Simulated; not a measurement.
Species: Ho3+. Configuration: [Xe] 4f10.

Calculated with a radial shooting solver on a logarithmic mesh with Libxc functionals: scalar-relativistic Kohn-Sham, BLYP, spin-polarised, spherical densities, point nucleus; open shells are filled with parallel spins first (spin-orbit coupling, left out, can overturn this in heavy ions).

Energy parts (hartree):
part                       energy
total                 -12615.7000
kinetic                13646.1158
electron-nucleus      -30842.0368
Hartree                 4850.4223
exchange-correlation    -270.2013

Orbitals (lengths in bohr, moments of r in powers of bohr; r(90%) holds 90 % of the orbital's charge):
orbital  occ.  eigenvalue (hartree)  r(90%)      <r>      <r^4>
1s up       1             -2041.037  0.0376  0.02074  9.247e-07
1s down     1             -2041.037  0.0376  0.02074  9.247e-07
2s up       1             -342.3952   0.136  0.08809  0.0001446
2s down     1             -342.3937   0.136  0.08809  0.0001446
2p up       3             -303.4565   0.127  0.07806  0.0001095
2p down     3             -303.4553   0.127  0.07806  0.0001095
3s up       1             -77.44349   0.337   0.2299   0.005501
3s down     1             -77.38084   0.337   0.2298   0.005490
3p up       3             -65.54796   0.342   0.2290   0.005801
3p down     3             -65.48549   0.342   0.2288   0.005786
3d up       5             -50.45167   0.324   0.2079   0.004571
3d down     5             -50.40380   0.323   0.2078   0.004555
4s up       1             -16.31750   0.744   0.5183     0.1337
4s down     1             -16.18083   0.745   0.5184     0.1339
4p up       3             -12.39831   0.799   0.5493     0.1762
4p down     3             -12.26397   0.799   0.5496     0.1768
4d up       5              -7.10629   0.893   0.5943     0.2735
4d down     5              -6.97509   0.895   0.5952     0.2761
4f up       7              -1.33292    1.33   0.7781      1.622
4f down     3              -1.21678    1.38   0.7987      1.936
5s up       1              -2.96604    1.79    1.246      4.491
5s down     1              -2.90461    1.81    1.257      4.657
5p up       3              -2.01669    2.12    1.451      8.671
5p down     3              -1.97201    2.14    1.467      9.094
5d up       0              -0.92604    3.20    2.109      43.36
5d down     0              -0.90763    3.25    2.146      46.37
6s up       0              -0.87778    4.23    2.991      139.1
6s down     0              -0.86925    4.26    3.014      143.3

The highest occupied level is 4f down at -33.110 eV. The density falls to 0.001 e/bohr^3 at r = 3.17 bohr. Summed over all electrons, <r^2> = 33.80 bohr^2, which gives a Langevin (diamagnetic) susceptibility term of -26.8 x 10^-6 cm^3/mol.

Run time: the run behind this needed 0.39 s on one thread (processor not recorded).
